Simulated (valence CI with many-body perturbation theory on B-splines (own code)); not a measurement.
Values are calculated unless marked as measured or tabulated.
## Ts⁴⁺: input, log and results

The program does CI of the valence electrons with many-body perturbation theory for a frozen closed Dirac-Fock core.

Command, and the settings that its task file holds:

```sh
python run_cv.py task.json out
```

```
atom Ts  Z=117  mass_number=294  rms_radius_fm=6.1289
core [Rn] 5f14 6d10 7s1
valence 7s2 7p1
avg = 1
basis = S
breit = 1
cap = 10000
capref = 1200
cscale = 1
de = 0.0
dress = 0
eps = 2e-08
extrap = 1
h = 0.27
hh = 1
l2 = 3
lcore = 6
maxit = 60
n2 = 5
natural = 1
nlev = 21
nno = [3, 3, 3, 2, 1]
nroot = 26
nsp = [3, 3, 2, 1, 0]
pt2 = 1
qed = 1
rpa = 1
s1 = 1
s2 = 1
s3 = 1
screen = 1
tol = 2e-05
whole = 1
```

What became of the run, and why?

It gave no result: the perturbation theory needs a core of closed shells. The program said: "the core must hold closed shells only".
